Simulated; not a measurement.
Species: Cr6+. Configuration: [Ar] (the NIST ground configuration). Method: non-relativistic Kohn-Sham, r2SCAN, spin-polarised, spherical densities, point nucleus; meta-GGA in the generalised Kohn-Sham scheme; computed with a radial shooting solver on a logarithmic mesh with Libxc functionals.

Normalised radial functions P(r) = r R(r), r in bohr:

r,2p,3p
0.005886,0.0136,0.0054
0.006584,0.0168,0.0067
0.007423,0.0212,0.0085
0.008303,0.0262,0.0105
0.009362,0.0329,0.0131
0.01047,0.0406,0.0162
0.01171,0.0501,0.0200
0.01321,0.0626,0.0250
0.01477,0.0769,0.0307
0.01652,0.0942,0.0376
0.01863,0.1168,0.0466
0.02083,0.1424,0.0568
0.0233,0.1730,0.0690
0.02628,0.2125,0.0846
0.02939,0.2564,0.1020
0.03287,0.3080,0.1225
0.03706,0.3731,0.1482
0.04146,0.4438,0.1759
0.04637,0.5248,0.2077
0.05228,0.6237,0.2461
0.05848,0.7275,0.2861
0.06541,0.8419,0.3297
0.07375,0.9753,0.3796
0.08249,1.1081,0.4280
0.093,1.2559,0.4801
0.104,1.3950,0.5263
0.1164,1.5297,0.5672
0.1312,1.6623,0.6011
0.1467,1.7680,0.6190
0.1641,1.8486,0.6192
0.1851,1.8985,0.5941
0.207,1.9046,0.5425
0.2315,1.8672,0.4605
0.261,1.7773,0.3368
0.292,1.6488,0.1887
0.3266,1.4830,0.0126
0.3682,1.2745,-0.1998
0.4118,1.0641,-0.4109
0.4606,0.8522,-0.6215
0.5194,0.6384,-0.8291
0.5809,0.4641,-0.9903
0.6498,0.3209,-1.1059
0.7326,0.2023,-1.1670
0.8195,0.1226,-1.1611
0.9239,0.0659,-1.0908
1.033,0.0339,-0.9754
1.156,0.0159,-0.8265
1.303,0.0063,-0.6499
1.458,0.0024,-0.4872
1.63,0.0008,-0.3416
1.838,0.0002,-0.2153
2.056,0.0001,-0.1287
2.3,0.0000,-0.0705
2.593,0.0000,-0.0331
2.9,0.0000,-0.0146

2p: eigenvalue -681.93 eV, 0 radial nodes, <r> = 0.260 bohr, 90 % of the charge inside 0.426 bohr. 3p: eigenvalue -149.51 eV, 1 radial node at r = 0.329 bohr, <r> = 0.875 bohr, 90 % of the charge inside 1.32 bohr.

Run time: the run behind this took 0.13 s (wall time) on one thread of Arm Neoverse N1. The host was shared with other jobs.
